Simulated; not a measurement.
Values are calculated unless marked as measured or tabulated.
How relativity changes the ionisation of the radium ion Ra3+ ([Hg] 6p5) to Ra4+ ([Hg] 6p4). Spin-unpolarised spherical Kohn-Sham, BLYP, point nucleus unless stated (finite: rms radius 5.7211 fm), a radial shooting solver on a logarithmic mesh with Libxc functionals. A level marked "c x" has the speed of light scaled by that factor and shares open shells by 2j + 1; other Dirac levels either fill j = l - 1/2 first or share by 2j + 1.

\begin{tabular}{lrrrrr}
level & E(Ra3+) (hartree) & E(Ra4+) (hartree) & IE (eV) & HOMO & <r> HOMO (bohr) \\ \hline
non-rel. & -23097.3679 & -23095.7714 & 43.444 & 6p & 2.055 \\
scalar-rel. & -24973.6917 & -24972.0657 & 44.244 & 6p & 2.000 \\
scalar-rel., finite nucleus & -24962.3209 & -24960.6948 & 44.250 & 6p & 2.000 \\
Dirac, 2j+1 shares & -25049.6717 & -25048.0300 & 44.672 & 6p3/2 & 2.064 \\
Dirac, low j first & -25049.7481 & -25048.1943 & 42.281 & 6p3/2 & 2.067 \\
Dirac, 2j+1 shares, finite nucleus & -25038.1113 & -25036.4695 & 44.676 & 6p3/2 & 2.063 \\
Dirac, c x 0.85 & -26147.2631 & -26145.5917 & 45.480 & 6p3/2 & 2.074 \\
Dirac, c x 1.25 & -24235.5954 & -24233.9736 & 44.131 & 6p3/2 & 2.058 \\
Dirac, c x 5 & -23159.9689 & -23158.3710 & 43.480 & 6p3/2 & 2.055 \\
\end{tabular}

NIST Atomic Spectra Database: 41 eV (theoretical). The relativistic part of the total energy of Ra3+ is -1941 hartree (Dirac, 2j+1 shares, finite nucleus), 8.4 % of the non-relativistic value. Spin polarisation and multiplet splitting of open shells are left out at every level.

Beside tabulated values, note that relativity, absent from the non-relativistic runs, is large for the heavy elements, and spin-unpolarised runs miss the spin-polarisation part of the exchange energy of open shells, and scalar-relativistic runs lack spin-orbit coupling.

Cost: 18 timed runs behind this needed 0.15 to 0.49 s of wall time each (median 0.27 s), on one thread (processor not recorded).
